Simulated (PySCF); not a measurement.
**Shifts of the heteroatoms**

Structure with atom numbers: `[CH2:1]=[CH:2]/[CH:3]=[N:4]/[SiH2:5][NH2:6]`. Each H is labelled by its parent atom. Ha(C1) is cis to C3; Hb(C1) is trans to C3.

- σ from GIAO-PBE0/pcSseg-1
- geometry from GFN2-xTB
- program: PySCF 2.14
- non-relativistic Hamiltonian, rapidly exchanging positions averaged, gas phase, a single conformation

(1) What are the ²⁹Si shifts?

(2) What are the ¹⁵N shifts?

Results:

(1) 
| atoms | environment | σ (ppm) | δ (ppm) |
| --- | --- | --- | --- |
| Si5 | silicon bonded to 2 N, 2 H | 383.4 | -35.2 |

Shieldings were converted by a linear fit to measured shifts: ²⁹Si (scatter 8.9 ppm rms, 25.8 ppm with the 6 outliers that the fit left out vs TMS, solution or neat liquid). Occasional misses reach two or three times the rms, and more in compound classes unlike the fitted ones.

On a 500 MHz spectrometer ²⁹Si resonates near 99.3 MHz, so 1 ppm is 99.3 Hz.

(2) 
```csv
atoms,environment,σ (ppm),δ (ppm)
N4,imine nitrogen,-110.0,-46.7
N6,"nitrogen bonded to Si, 2 H",258.3,-386.0
```

Shieldings were converted by a linear fit to measured shifts: ¹⁵N (scatter 6.3 ppm rms vs CH3NO2, solution or neat liquid). Occasional misses reach two or three times the rms, and more in compound classes unlike the fitted ones.

On a 400 MHz spectrometer ¹⁵N resonates near 40.5 MHz, so 1 ppm is 40.5 Hz.

Time and hardware: the PBE0/pcSseg-1 NMR shielding run behind this (14 atoms in its input) took 40 s of wall time on one thread of Arm Neoverse N1, with a peak memory of 0.7 GiB. The host was shared, so the time is rough.
